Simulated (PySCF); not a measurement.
# Correlation energy of At (astatine, neutral)

[Xe] 4f14 5d10 6s2 6p5, 2P determinant. All numbers are calculated (PySCF 2.14, scalar relativity by spin-free X2C-1e, in aug-cc-pwCVTZ-DK3 (11s10p8d5f1g, 125 functions)). Frozen: [Xe] 4f14 5d10; 7 electrons correlated.

```csv
level,correlation energy (mhartree)
CCSD,-122.64
(T),-4.02
CCSD(T),-126.66
```

Diagnostics: T1 = 0.0065, D1 = 0.0173, largest double amplitude 0.031.

Spin-orbit coupling, absent here, splits the open shell strongly.

Cost of the coupled-cluster step: of the order of 15 core-seconds, for 7 correlated electrons.
